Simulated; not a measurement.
The input (input.yaml):

```yaml
crystal:
  periodic: [false, false, false]
  atoms:
    - { symbol: Zn, position_ang: [0.0102, 0.3248, 0.3208] }
    - { symbol: S, position_ang: [0.0677, 2.2818, -1.4701] }
    - { symbol: C, position_ang: [0.4479, -0.8306, 1.905] }
    - { symbol: H, position_ang: [-0.6927, 0.727, -1.9399] }
    - { symbol: O, position_ang: [-0.9118, -0.4506, -1.5175] }
    - { symbol: H, position_ang: [1.2344, 1.8716, -1.9514] }
    - { symbol: H, position_ang: [1.5177, -0.8791, 2.0648] }
    - { symbol: H, position_ang: [-0.0226, -0.469, 2.8105] }
    - { symbol: H, position_ang: [0.0792, -1.8247, 1.6867] }
    - { symbol: H, position_ang: [-1.73, -0.7513, -1.909] }
basis:
  gaussian: { orbitals: def2-SVP }
hamiltonian:
  xc: b3lyp
  dispersion: d4
relax:
  f_tol: 0.15
  max_steps: 25
  restrain:
    - { distance: [0, 4], at: 1.88, k: 30.0 }
    - { distance: [3, 1], at: 1.36, k: 30.0 }
    - { distance: [0, 1], at: 3.57, k: 30.0 }
    - { distance: [3, 4], at: 2.27, k: 30.0 }
```

Launched with:

```bash
$ dft run input.yaml --threads 2 --pin off --max-ram 3072MiB --backend cpu --events-out ev --progress --plain --runs-dir out
```

Hardware: 2 threads of Intel(R) Xeon(R) 6975P-C (Granite Rapids) (shared host).

Roughly how long does this run take, and how much memory?

21 s, with a peak of 0.27 GiB, for 10 ionic steps.
